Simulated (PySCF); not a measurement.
These 2 structures share the formula C4H14BN. The calculation used PBE0-D3(BJ)/def2-SVP geometry optimisation, gas phase (PySCF 2.14.0). One conformer each; no zero-point energy, no entropy. No frequencies were run at this level. Point groups hold within 0.08 Å.

Question: Rank from lowest to highest electronic energy at this level (kJ/mol).
A. `[H]B([H])([H])<-NC(C)(C)C` (B(NH2tBu)H3)
B. `[H]B([H])([H])<-N(C)(C)CC` (B(NMe2Et)H3)

Answer: A (0.0), B (59.4).

```
                   SMILES      E (Eh)  E rel (kJ/mol)  dipole (D)  point group     A, B, C (MHz)
[H]B([H])([H])<-NC(C)(C)C  -240.00507             0.0        5.60            –  4290, 2478, 2478
[H]B([H])([H])<-N(C)(C)CC  -239.98243            59.4        5.01           C1  4392, 2635, 2576
```

Question: How do the relative energies change in single points at KT2/pcSseg-1 (no added dispersion term) on the same geometries?

Answer: 
| SMILES | PBE0-D3(BJ)/def2-SVP (kJ/mol) | KT2/pcSseg-1 (kJ/mol) | shift |
| --- | --- | --- | --- |
| [H]B([H])([H])<-NC(C)(C)C | 0.0 | 0.0 | 0.0 |
| [H]B([H])([H])<-N(C)(C)CC | 59.4 | 47.6 | -11.8 |

Each column counts from its own lowest isomer. The order is unchanged; the largest shift is 11.8 kJ/mol.

Wall time of the runs with 20 atoms in the input: KT2/pcSseg-1 NMR shielding (2 runs), 81 to 89 s each; PBE0-D3(BJ)/def2-SVP geometry optimisation (2 runs), 3.5 to 4.6 min each. They ran on one thread of AMD EPYC. The times give a sense of scale, and aren't a controlled comparison. The hosts were shared with other jobs, which can slow a run.
